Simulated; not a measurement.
The gradient vanishes at this geometry of F4MoO, reached from a start meant as Mo(O)F4, here in pieces F3MoO + F.

```xyz
6

Mo     0.0772    -0.3786    -0.0849
O      1.1555    -0.4676     1.1727
F     -0.9207     1.1420    -0.5778
F     -0.1410     2.5051     1.0085
F      0.9415    -1.0019    -1.6111
F     -1.1126    -1.7989     0.0925
```
Charge 0, spin multiplicity 3.

Q: Minimum or saddle, according to B3LYP (VWN5)/def2-TZVP with def2 ECPs, unrestricted?

A: First-order saddle, 51i cm⁻¹. Harmonic wavenumbers (cm⁻¹): 51i, 41, 42, 94, 143, 159, 224, 279, 633, 682, 705, 1072. The lowest imaginary mode moves mainly F3, O2, F4. Stepping along it and relaxing lowers the energy by 15.7 kcal/mol: it rearranges (formed Mo1–F4), and the point group is then Cs (minimum). Another start of this set ends 13.1 kcal/mol lower than the final point (same bonds; that end against this one: Mo–O 1.86 against 1.65 Å; F–Mo 1.81/1.85/1.88 against 1.87/2.04 Å; sorted bond angles differing by up to 30°, perhaps another electronic state; Cs). At the final point <S²> = 2.01. Spin–orbit coupling is left out, which matters for heavy atoms. The multiplicity was held at 3; other spin states were not compared, and one may lie lower. At the first point: Which piece holds the spin is not read from the run.
